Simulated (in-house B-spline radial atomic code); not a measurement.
The uranium ion U⁸⁺: [Xe] 4f14 5d10 6s2 6p4

Level of theory: Dirac-Kohn-Sham CAM-B3LYP, spherical fractional occupations, exact exchange averaged over the configuration, Fermi nucleus of rms radius 5.8571 fm; calculated with a B-spline radial code for spherical atoms.

Effective charges: Z_r = [3n² - l(l+1)]/(2<r>) from the radius, Z_e = n√(-2ε) from the energy, and Slater's rules. Values are occupation-weighted means over j. An effective charge above Z reflects the relativistic contraction of the inner shells.

```json
{"shell": "1s", "electrons": "2", "ε (eV)": "-115920", "<r> (bohr)": "0.01366", "Z_r": "109.80", "Z_e": "92.30", "Slater": "91.70"}
{"shell": "2s", "electrons": "2", "ε (eV)": "-21778", "<r> (bohr)": "0.05655", "Z_r": "106.10", "Z_e": "80.02", "Slater": "87.85"}
{"shell": "2p", "electrons": "6", "ε (eV)": "-18466", "<r> (bohr)": "0.05259", "Z_r": "95.07", "Z_e": "73.68", "Slater": "87.85"}
{"shell": "3s", "electrons": "2", "ε (eV)": "-5598.4", "<r> (bohr)": "0.1472", "Z_r": "91.72", "Z_e": "60.85", "Slater": "80.75"}
{"shell": "3p", "electrons": "6", "ε (eV)": "-4659.6", "<r> (bohr)": "0.1505", "Z_r": "83.06", "Z_e": "55.52", "Slater": "80.75"}
{"shell": "3d", "electrons": "10", "ε (eV)": "-3697", "<r> (bohr)": "0.1383", "Z_r": "75.90", "Z_e": "49.45", "Slater": "70.85"}
{"shell": "4s", "electrons": "2", "ε (eV)": "-1518.4", "<r> (bohr)": "0.32", "Z_r": "75.00", "Z_e": "42.26", "Slater": "64.25"}
{"shell": "4p", "electrons": "6", "ε (eV)": "-1205.7", "<r> (bohr)": "0.3424", "Z_r": "67.17", "Z_e": "37.65", "Slater": "64.25"}
{"shell": "4d", "electrons": "10", "ε (eV)": "-848.39", "<r> (bohr)": "0.3578", "Z_r": "58.69", "Z_e": "31.59", "Slater": "52.85"}
{"shell": "4f", "electrons": "14", "ε (eV)": "-490.19", "<r> (bohr)": "0.3546", "Z_r": "50.76", "Z_e": "24.01", "Slater": "41.45"}
{"shell": "5s", "electrons": "2", "ε (eV)": "-425.56", "<r> (bohr)": "0.6662", "Z_r": "56.29", "Z_e": "27.96", "Slater": "34.35"}
{"shell": "5p", "electrons": "6", "ε (eV)": "-326.13", "<r> (bohr)": "0.7426", "Z_r": "49.15", "Z_e": "24.48", "Slater": "34.35"}
{"shell": "5d", "electrons": "10", "ε (eV)": "-209.07", "<r> (bohr)": "0.8661", "Z_r": "39.83", "Z_e": "19.60", "Slater": "20.85"}
{"shell": "6s", "electrons": "2", "ε (eV)": "-147.4", "<r> (bohr)": "1.369", "Z_r": "39.44", "Z_e": "19.75", "Slater": "14.95"}
{"shell": "6p", "electrons": "4", "ε (eV)": "-117.73", "<r> (bohr)": "1.567", "Z_r": "33.83", "Z_e": "17.65", "Slater": "14.95"}
```

The least bound orbital is 6p3/2 at -113.4 eV, and it is also the most diffuse (<r> = 1.614 bohr).

Spin-orbit splittings of the orbital energies (j = l + 1/2 above j = l - 1/2 when positive): 2p 3828 eV, 3p 883.7 eV, 3d 179.1 eV, 4p 231.2 eV, 4d 42.6 eV, 4f 11.08 eV, 5p 55.44 eV, 5d 8.495 eV, 6p 12.87 eV.

For the 1s electron the small component carries 12.7 % of the norm, the zero-frequency Breit interaction raises the level by 511.2 eV, self-energy by 350.3 eV, and vacuum polarisation lowers it by 87.28 eV.

Run time: the calculation behind this took 7.2 s (wall time) on one thread (processor not recorded).
